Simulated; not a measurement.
The multiplicity was assumed; other spin states weren't computed.

Method: the program with r2SCAN-D4/def2-SVP. No frequencies were computed at this level.

Input:
```yaml
crystal:
  periodic: [false, false, false]
  atoms:
    - { symbol: Co, position_ang: [-0.003505, -0.000331, -0.174515] }
    - { symbol: C, position_ang: [1.209738, -0.002853, 1.518517] }
    - { symbol: H, position_ang: [2.28236, -0.005652, 1.633181] }
    - { symbol: C, position_ang: [0.3805, 1.145629, 1.518326] }
    - { symbol: H, position_ang: [0.715161, 2.164686, 1.6334] }
    - { symbol: C, position_ang: [-0.968487, 0.711859, 1.519391] }
    - { symbol: H, position_ang: [-1.834034, 1.345041, 1.636379] }
    - { symbol: C, position_ang: [-0.972436, -0.705369, 1.520276] }
    - { symbol: H, position_ang: [-1.841586, -1.333459, 1.638014] }
    - { symbol: C, position_ang: [0.374059, -1.146712, 1.519704] }
    - { symbol: H, position_ang: [0.703204, -2.167418, 1.635969] }
    - { symbol: C, position_ang: [1.015851, -0.000753, -1.858873] }
    - { symbol: H, position_ang: [2.077344, -0.000852, -2.044877] }
    - { symbol: C, position_ang: [-0.005337, 1.020713, -1.85754] }
    - { symbol: H, position_ang: [-0.005523, 2.082354, -2.042716] }
    - { symbol: C, position_ang: [-1.026963, -0.000521, -1.855615] }
    - { symbol: H, position_ang: [-2.088743, -0.000574, -2.039911] }
    - { symbol: C, position_ang: [-0.005504, -1.022099, -1.856781] }
    - { symbol: H, position_ang: [-0.005899, -2.083689, -2.042328] }
basis:
  gaussian: { orbitals: def2-svp }
hamiltonian:
  xc: r2scan
  dispersion: d4
relax:
  max_steps: 150
```

Output:

```
Functional definition: r2SCAN
2330 factors; their error is unknown
mean field evaluation 1: about -47073.9852 eV, gradient 7.4e1 eV
mean field evaluation 2: about -47046.5340 eV, gradient 1.5e2 eV
mean field evaluation 4: about -47088.6032 eV, gradient 1.4e1 eV
mean field evaluation 8: about -47088.9323 eV, gradient 1.6e0 eV
mean field evaluation 16: about -47088.8080 eV, gradient 1.4e-2 eV
mean field -47088.80796096 eV, -1730.4817746248 hartree, gradient 6.8e-5 eV, S^2 0.000000; 0 other end points of the search recorded, 0 dependent functions left out
reference -47088.80798016 eV, -1730.4817753305 hartree; 45, 45 occupied and 157, 157 virtual orbitals, 2330 factors
relax step   1: F+E_penalty+E_count = -47088.96513337 eV  Δ(F+E_penalty+E_count) = +0.000e0 eV  max|allowed force component| = 5.624e-1 eV/Å  Δτ_max = 0.0000 Å  (35 SCF iters, accepted)
these checks for a lower state are left out or cut short: starts, cluster_reference, orbital_swaps, neighbouring_geometries, increment
2330 factors; their error is unknown
mean field -47089.01943524 eV, -1730.4895461612 hartree, gradient 1.3e-5 eV, S^2 0.000000; 0 other end points of the search recorded, 0 dependent functions left out
reference -47089.01945466 eV, -1730.4895468752 hartree; 45, 45 occupied and 157, 157 virtual orbitals, 2330 factors
relax step   2: F+E_penalty+E_count = -47089.17800865 eV  Δ(F+E_penalty+E_count) = -2.129e-1 eV  max|allowed force component| = 4.953e-1 eV/Å  Δτ_max = 0.1159 Å  (35 SCF iters, accepted)
these checks for a lower state are left out or cut short: starts, cluster_reference, orbital_swaps, neighbouring_geometries, increment
2330 factors; their error is unknown
mean field evaluation 32: about -47089.1753 eV, gradient 3.9e-2 eV
mean field -47089.04983769 eV, -1730.4906634306 hartree, gradient 1.5e-5 eV, S^2 0.000000; 0 other end points of the search recorded, 0 dependent functions left out
reference -47089.04985719 eV, -1730.4906641473 hartree; 45, 45 occupied and 157, 157 virtual orbitals, 2330 factors
relax step   3: F+E_penalty+E_count = -47089.20950868 eV  Δ(F+E_penalty+E_count) = -3.150e-2 eV  max|allowed force component| = 2.487e-1 eV/Å  Δτ_max = 0.0708 Å  (35 SCF iters, accepted)
these checks for a lower state are left out or cut short: starts, cluster_reference, orbital_swaps, neighbouring_geometries, increment
2330 factors; their error is unknown
mean field -47089.05204454 eV, -1730.4907445311 hartree, gradient 1.6e-5 eV, S^2 0.000000; 0 other end points of the search recorded, 0 dependent functions left out
reference -47089.05206400 eV, -1730.4907452462 hartree; 45, 45 occupied and 157, 157 virtual orbitals, 2330 factors
relax step   4: F+E_penalty+E_count = -47089.21190509 eV  Δ(F+E_penalty+E_count) = -2.396e-3 eV  max|allowed force component| = 3.173e-2 eV/Å  Δτ_max = 0.0104 Å  (37 SCF iters, accepted)
these checks for a lower state are left out or cut short: starts, cluster_reference, orbital_swaps, neighbouring_geometries, increment
2330 factors; their error is unknown
mean field -47089.05214296 eV, -1730.4907481480 hartree, gradient 1.6e-5 eV, S^2 0.000000; 0 other end points of the search recorded, 0 dependent functions left out
reference -47089.05216243 eV, -1730.4907488632 hartree; 45, 45 occupied and 157, 157 virtual orbitals, 2330 factors
relax step   5: F+E_penalty+E_count = -47089.21198926 eV  Δ(F+E_penalty+E_count) = -8.417e-5 eV  max|allowed force component| = 1.220e-2 eV/Å  Δτ_max = 0.0029 Å  (37 SCF iters, accepted)
these checks for a lower state are left out or cut short: starts, cluster_reference, orbital_swaps, neighbouring_geometries, increment
2330 factors; their error is unknown
mean field -47089.05216727 eV, -1730.4907490413 hartree, gradient 1.6e-5 eV, S^2 0.000000; 0 other end points of the search recorded, 0 dependent functions left out
reference -47089.05218673 eV, -1730.4907497565 hartree; 45, 45 occupied and 157, 157 virtual orbitals, 2330 factors
relax step   6: F+E_penalty+E_count = -47089.21201582 eV  Δ(F+E_penalty+E_count) = -2.657e-5 eV  max|allowed force component| = 5.050e-3 eV/Å  Δτ_max = 0.0027 Å  (37 SCF iters, accepted)
2330 factors; their error is unknown
mean field evaluation 64: about -47089.0522 eV, gradient 1.6e-5 eV
mean field -47089.05216727 eV, -1730.4907490413 hartree, gradient 1.6e-5 eV, S^2 0.000000; 1 other end points of the search recorded, 0 dependent functions left out
reference -47089.05218673 eV, -1730.4907497565 hartree; 45, 45 occupied and 157, 157 virtual orbitals, 2330 factors
Total energy: -47089.21203529 eV, -1730.4966240825 hartree
Atom 0 at    -0.001960    -0.000064    -0.139163 Å, force     0.003800     0.000050    -0.005050 eV/Å
Atom 1 at     1.224898    -0.002916     1.509920 Å, force    -0.001362    -0.000026     0.001229 eV/Å
Atom 2 at     2.315179    -0.006009     1.501105 Å, force     0.001711    -0.000002     0.000230 eV/Å
Atom 3 at     0.388364     1.157791     1.498544 Å, force    -0.001381    -0.001460     0.001732 eV/Å
Atom 4 at     0.730395     2.193002     1.484908 Å, force     0.000541     0.001590    -0.000167 eV/Å
Atom 5 at    -0.976809     0.720856     1.481992 Å, force     0.001307    -0.001846     0.000569 eV/Å
Atom 6 at    -1.856175     1.365265     1.462249 Å, force    -0.001338     0.001064    -0.001269 eV/Å
Atom 7 at    -0.980813    -0.714321     1.482809 Å, force     0.001339     0.001850     0.000607 eV/Å
Atom 8 at    -1.863757    -1.353835     1.463705 Å, force    -0.001346    -0.001046    -0.001260 eV/Å
Atom 9 at     0.381840    -1.158867     1.499879 Å, force    -0.001366     0.001447     0.001674 eV/Å
Atom 10 at     0.718036    -2.196000     1.487291 Å, force     0.000537    -0.001597    -0.000177 eV/Å
Atom 11 at     1.021907    -0.000656    -1.814859 Å, force    -0.000317    -0.000022    -0.000326 eV/Å
Atom 12 at     2.110205    -0.000728    -1.888272 Å, force     0.002119     0.000002    -0.001196 eV/Å
Atom 13 at    -0.009528     1.030919    -1.808845 Å, force    -0.000623     0.000727     0.001370 eV/Å
Atom 14 at    -0.010178     2.119658    -1.875430 Å, force     0.000066     0.002389    -0.000513 eV/Å
Atom 15 at    -1.041109    -0.000552    -1.802094 Å, force    -0.000686    -0.000052     0.001611 eV/Å
Atom 16 at    -2.130281    -0.000513    -1.861279 Å, force    -0.002453     0.000003     0.000131 eV/Å
Atom 17 at    -0.009628    -1.032130    -1.808222 Å, force    -0.000619    -0.000658     0.001229 eV/Å
Atom 18 at    -0.010385    -2.120902    -1.874238 Å, force     0.000070    -0.002415    -0.000427 eV/Å
Dipole moment:     0.009196    -0.000106     0.023459 e Å
```

Cost: roughly 3 core-minutes.
